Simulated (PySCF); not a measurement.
C3H8N, doublet, at a GFN2-xTB geometry.

PySCF was given this input:
```python
from pyscf import gto, scf, dft

mol = gto.Mole()
mol.atom = '''
    C    -1.079160    0.804717    0.469369
    C    -0.048364   -0.005938   -0.328049
    C     1.394288    0.341077    0.076155
    N    -0.217119   -1.390650   -0.337606
    H    -0.899616    1.871028    0.355662
    H    -1.006001    0.550293    1.525219
    H    -2.089542    0.583745    0.128694
    H    -0.140417    0.303640   -1.393142
    H     1.604981    1.388797   -0.120265
    H     1.528821    0.142308    1.136300
    H     2.086945   -0.280873   -0.482225
    H    -1.165927   -1.663528   -0.091855
'''
mol.basis = 'def2-sv(p)'
mol.charge = 0
mol.spin = 1
mol.verbose = 4
mol.build()

mf = dft.UKS(mol)
mf.xc = 'm062x'
mf.kernel()
```

Question: What is the computed <S^2> (M062X/def2-SV(P) run with PySCF)?

Answer: 0.754

Question: What Mulliken (on the basis functions themselves) charges in atom order does M062X/def2-SV(P) give?

Answer: C1 -0.30, C2 -0.20, C3 -0.26, N4 -0.29, H5 0.12, H6 0.12, H7 0.12, H8 0.12, H9 0.11, H10 0.11, H11 0.13, H12 0.21

These values belong to the state on which the SCF converged, which isn't shown to be the lowest.
